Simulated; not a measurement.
cyclo-(Cl2SnNMe)2 (C₂H₆Cl₄N₂Sn₂), 16 atoms. Hardware: 2 threads of AMD EPYC 7R13 on a shared host and a share (18 GiB) of an NVIDIA H100 80GB HBM3.

In the def2 sets Sn takes a core potential; there is no spin–orbit coupling. Single mean-field runs in def2-TZVP are fitted with def2-universal-jkfit.

How many basis functions does each of these runs have, and roughly what does it cost? LDA (SPW92)/def2-TZVP, charge -1 doublet at the geometry of the charge 0 singlet, energy, from earlier orbitals; PBE-D4/def2-TZVP, charge 1 doublet at the geometry of the charge 0 singlet, energy, from earlier orbitals; LDA (SPW92)/def2-TZVP, charge 1 doublet at the geometry of the charge 0 singlet, energy, from earlier orbitals; r2SCAN-D4/def2-TZVP, charge 0 triplet at the geometry of the charge 0 singlet, energy, from earlier orbitals; BHLYP-D4/def2-TZVP, charge 0 singlet, energy, from earlier orbitals; LDA (SPW92)/def2-TZVP, charge 0 singlet, energy, from earlier orbitals; r2SCAN-D4/def2-SVP, charge -1 doublet, relaxation, 39 steps; PBE0-D4/def2-TZVP, charge 1 doublet at the geometry of the charge 0 singlet, energy; r2SCAN-D4/def2-TZVP, charge 0 singlet, energy, from earlier orbitals; PBE0-D4/def2-TZVP, charge -1 doublet at the geometry of the charge 0 singlet, energy; PBE-D4/def2-TZVP, charge -1 doublet at the geometry of the charge 0 singlet, energy, from earlier orbitals; PBE0-D4/def2-TZVP, charge 0 singlet, energy and forces, from earlier orbitals.

Other jobs shared the machine, so times can vary by a factor of up to 3.

| run | functions | fitting or Cholesky vectors | wall time | peak host memory (GiB) |
| --- | --- | --- | --- | --- |
| LDA (SPW92)/def2-TZVP, charge 0 singlet, energy, from earlier orbitals | 408 | 1360 | 4.4 s | 0.8 |
| PBE0-D4/def2-TZVP, charge 0 singlet, energy and forces, from earlier orbitals | 408 | 1360 | 4.9 s | 0.94 |
| r2SCAN-D4/def2-TZVP, charge 0 singlet, energy, from earlier orbitals | 408 | 1360 | 6 s | 0.85 |
| BHLYP-D4/def2-TZVP, charge 0 singlet, energy, from earlier orbitals | 408 | 1360 | 6.5 s | 0.83 |
| LDA (SPW92)/def2-TZVP, charge -1 doublet at the geometry of the charge 0 singlet, energy, from earlier orbitals | 408 | 1360 | 8 s | 0.84 |
| PBE-D4/def2-TZVP, charge 1 doublet at the geometry of the charge 0 singlet, energy, from earlier orbitals | 408 | 1360 | 8.5 s | 0.88 |
| LDA (SPW92)/def2-TZVP, charge 1 doublet at the geometry of the charge 0 singlet, energy, from earlier orbitals | 408 | 1360 | 8.5 s | 0.84 |
| PBE0-D4/def2-TZVP, charge -1 doublet at the geometry of the charge 0 singlet, energy | 408 | 1360 | 9 s | 0.93 |
| PBE-D4/def2-TZVP, charge -1 doublet at the geometry of the charge 0 singlet, energy, from earlier orbitals | 408 | 1360 | 9.5 s | 0.89 |
| r2SCAN-D4/def2-TZVP, charge 0 triplet at the geometry of the charge 0 singlet, energy, from earlier orbitals | 408 | 1360 | 11 s | 1 |
| PBE0-D4/def2-TZVP, charge 1 doublet at the geometry of the charge 0 singlet, energy | 408 | 1360 | 12 s | 0.96 |
| r2SCAN-D4/def2-SVP, charge -1 doublet, relaxation, 39 steps | 210 | 2370 | 2.9 min | 0.92 |
